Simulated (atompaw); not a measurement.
**Pb: PAW (atompaw) pseudisation with LDA (PW92), scalar-relativistic reference atom.**

atompaw 4.2.0.5 input, output lines left out:

```
Pb 82
LDA-PW scalarrelativistic loggrid 2001 logderivrange -4 5 226
6 6 5 4 0 0
6 1 1
0 0 0
c
c
c
c
c
v
c
c
c
c
v
c
c
v
c
2
2.65 2.20 2.45 1.75
y
-0.9
n
y
3.3
n
y
-1.7
n
custom rrkj gramschmidtortho sinc
bessel
2.65
2.65
2.65
2.65
2.65
2.65
```

All-electron outer shells of the reference configuration (LDA (PW92), scalar-relativistic, ld1.x):

```csv
shell,level (eV),outermost node (bohr),outermost maximum (bohr)
5p,-93.74,0.49,0.88
5d,-29.03,0.52,1.07
6s,-19.59,1.01,1.95
6p,-10.15,1.18,2.50
```

Q: Does the generator finish with these settings?

A: Yes, a potential is produced.

Q: Estimate the cutoffs (Ry, on a coarse ladder) from which the occupation-weighted sum of valence levels, in a spherical-Bessel basis at the reference potential, stays within 10 and 1 mRy of its value at 400 Ry.

A: 15 Ry and 25 Ry.

Q: What does a ghost test show?

A: No extra level below or beside the all-electron valence levels (s, p, d, f tested).

Q: Is the overlap operator S = 1 + Σ q|β⟩⟨β| positive definite (Bessel basis up to 400 Ry)?

A: Yes: its lowest eigenvalue is 0.07 (d channel).

Q: Which valence shell sets the plane-wave cutoff?

A: 5d: its level needs 15 Ry to come within 1 mRy, against 6 Ry for 6s.

Run time: the atompaw run behind this took 5.9 s of wall time on one thread (processor not recorded).
